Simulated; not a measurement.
All-electron atom: Cn in [Rn] 5f14 6d10 7s2 (a chosen configuration; the ground configuration is not known). Method: scalar-relativistic Kohn-Sham, B86b exchange with PBE correlation, spin-unpolarised, spherical densities, point nucleus; computed with a radial shooting solver on a logarithmic mesh with Libxc functionals.

Normalised radial functions P(r) = r R(r), r in bohr:

```
   r/bohr * 5d, o 6s, + 6p (the largest magnitude, 1.39, reaches the edge; | marks zero, & curves that meet)
 0.002478                             &   o
 0.003941                             *+  o
 0.006268                             * +o
  0.00997                             o* +
  0.01586                         o   | * +
  0.02542                        o    |   &
  0.04043                           o |+       *
   0.0643                        +    |     o      *
   0.1023                        +    |   o *
   0.1639                *  o         |     +
   0.2607                 *           | o +
   0.4147                 +           |            o       *
   0.6595             o               |   +                      *
    1.057        o                    |       *             +
    1.682                        o    |*         +
    2.675                             & +
    4.254                             &
    6.819                             &
```

5d: eigenvalue -271.64 eV, 2 radial nodes at r = 0.120, 0.314 bohr, <r> = 0.592 bohr, 90 % of the charge inside 0.852 bohr. 6s: eigenvalue -137.41 eV, 5 radial nodes at r = 0.00998, 0.0443, 0.116, 0.252, 0.524 bohr, <r> = 0.922 bohr, 90 % of the charge inside 1.30 bohr. 6p: eigenvalue -61.029 eV, 4 radial nodes at r = 0.0453, 0.128, 0.287, 0.615 bohr, <r> = 1.17 bohr, 90 % of the charge inside 1.67 bohr.

Timing: the run behind this took 0.3 s on one thread (processor not recorded).
